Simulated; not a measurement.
Species: BH4SCl, charge 0, singlet. BH4SCl (SMILES BCl.S).
B3LYP-D3(BJ)/def2-TZVP minimum from the program:
```
B
H 1 1.1948
H 1 1.1948 2 117.27
Cl 1 1.8335 2 114.64 3 -138.82
S 1 2.0706 2 99.88 3 106.60
H 5 1.3462 1 99.89 2 72.60
H 5 1.3462 6 92.82 1 -100.55
```
Charge 0, spin multiplicity 1.

Total energies in hartree. UHF or UKS for unpaired electrons; spin-orbit terms are left out. Correlated methods leave the cores frozen. No relativity. Where a partner has so few electrons that a lower coupled-cluster level is exact, that level stands in.

| species | HF/cc-pV(T+d)Z | CCSD(T)/cc-pV(T+d)Z | HF/cc-pV(Q+d)Z | CCSD(T)/cc-pV(Q+d)Z | CCSD(T)/cc-pV(D+d)Z | CCSDT(Q)/cc-pV(D+d)Z |
|---|---|---|---|---|---|---|
| 1: BH4SCl (SMILES ClB.S) | -884.10923 | -884.68566 | -884.11844 | -884.73614 | -884.51917 | -884.52103 |
| 2: B (doublet) | -24.53207 | -24.59810 | -24.53297 | -24.60084 | -24.58941 | -24.58977 |
| 3: H (doublet) | -0.49981 | -0.49981 | -0.49995 | -0.49995 | -0.49928 | -0.49928 |
| 4: Cl (doublet) | -459.48556 | -459.67356 | -459.48916 | -459.69449 | -459.60403 | -459.60445 |
| 5: S (triplet) | -397.50938 | -397.65444 | -397.51264 | -397.66785 | -397.60412 | -397.60456 |

### Question
Work out the atomisation energy (electronic, to ground-state atoms) in kcal/mol: take Hartree-Fock from cc-pV(Q+d)Z, extrapolate the CCSD(T) correlation energy as X^-3 (X = 3, 4), and add CCSDT(Q) - CCSD(T) in cc-pV(D+d)Z. 1 hartree = 627.51 kcal/mol.

### Answer

Species 1: correlation (64·(-0.61770) - 27·(-0.57643))/37 = -0.64782; step -0.00186; E1 = -884.11844 + (-0.64782) + (-0.00186) = -884.76812
Species 2: correlation (64·(-0.06787) - 27·(-0.06603))/37 = -0.06921; step -0.00036; E2 = -24.53297 + (-0.06921) + (-0.00036) = -24.60254
Species 3: correlation (64·(0.00000) - 27·(0.00000))/37 = 0.00000; step +0.00000; E3 = -0.49995 + (0.00000) + (+0.00000) = -0.49995
Species 4: correlation (64·(-0.20533) - 27·(-0.18800))/37 = -0.21798; step -0.00042; E4 = -459.48916 + (-0.21798) + (-0.00042) = -459.70756
Species 5: correlation (64·(-0.15521) - 27·(-0.14506))/37 = -0.16262; step -0.00044; E5 = -397.51264 + (-0.16262) + (-0.00044) = -397.67570
-1·E1 +1·E2 +4·E3 +1·E4 +1·E5 = 0.78252 hartree = 491.0 kcal/mol.
